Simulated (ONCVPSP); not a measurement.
## How hard is this Ra ONCV potential?

```
Element                 : radium (Ra)
Generator               : ONCVPSP 4.0.1
Type                    : optimised norm-conserving Vanderbilt (ONCV)
Functional              : LDA (Perdew-Wang 92)
Relativity              : scalar-relativistic
Frozen core             : [Xe] 4f14 5d10
Valence charge          : 10
Reference configuration : 6s2 6p6 7s1 7p1
Partial waves           : 6s+7s: rc 2.65 bohr, ncon 4, nbas 7, qcut 3.8 1/bohr, 2 projectors; 6p+7p: rc 3.60 bohr, ncon 4, nbas 7, qcut 3.6 1/bohr, 2 projectors; d scattering state at 0.15 Ha: rc 3.00 bohr, ncon 4, nbas 9, qcut 3.2 1/bohr, 2 projectors, debl 2.9 Ha
Local potential         : polynomial inside 1.95 bohr (lpopt 2, dvloc0 -1 Ha)
Core correction         : Teter function, fcfact 3.75, rcfact 1.65
```

In the d channel the program set the typed energies aside and used 0.050, 2.950 Ha.

Q: For each optimised wave give the share of its norm inside rc, the residual kinetic energy above qcut (Ha) and the cutoffs (Ha) for errors of 10, 1, 0.1 and 0.01 mHa per electron.

A:

```json
{"wave": "6s", "norm inside rc": "0.950", "residual KE": "1.4e-04", "10 mHa": "3.8", "1 mHa": "5.8", "0.1 mHa": "8.0", "0.01 mHa": "17.9"}
{"wave": "7s", "norm inside rc": "0.076", "residual KE": "1.5e-04", "10 mHa": "1.9", "1 mHa": "5.7", "0.1 mHa": "7.8", "0.01 mHa": "19.9"}
{"wave": "6p", "norm inside rc": "0.967", "residual KE": "1.4e-07", "10 mHa": "2.8", "1 mHa": "3.8", "0.1 mHa": "4.7", "0.01 mHa": "5.3"}
{"wave": "7p", "norm inside rc": "0.066", "residual KE": "5.2e-07", "10 mHa": "1.8", "1 mHa": "2.9", "0.1 mHa": "3.7", "0.01 mHa": "4.5"}
{"wave": "d projector 1", "norm inside rc": "0.100", "residual KE": "2.3e-06", "10 mHa": "1.8", "1 mHa": "2.9", "0.1 mHa": "3.7", "0.01 mHa": "4.6"}
{"wave": "d projector 2", "norm inside rc": "0.203", "residual KE": "1.1e-02", "10 mHa": "5.6", "1 mHa": "7.8", "0.1 mHa": "36.6", "0.01 mHa": "43.8"}
```

The occupied waves need 5.8 Ha and 8.0 Ha for 1 and 0.1 mHa. Note: no bound ghost flagged; GHOST(+) flagged for s at 83.1 eV.

The ONCVPSP run behind this needed 4.3 s of wall time on one thread (processor not recorded).
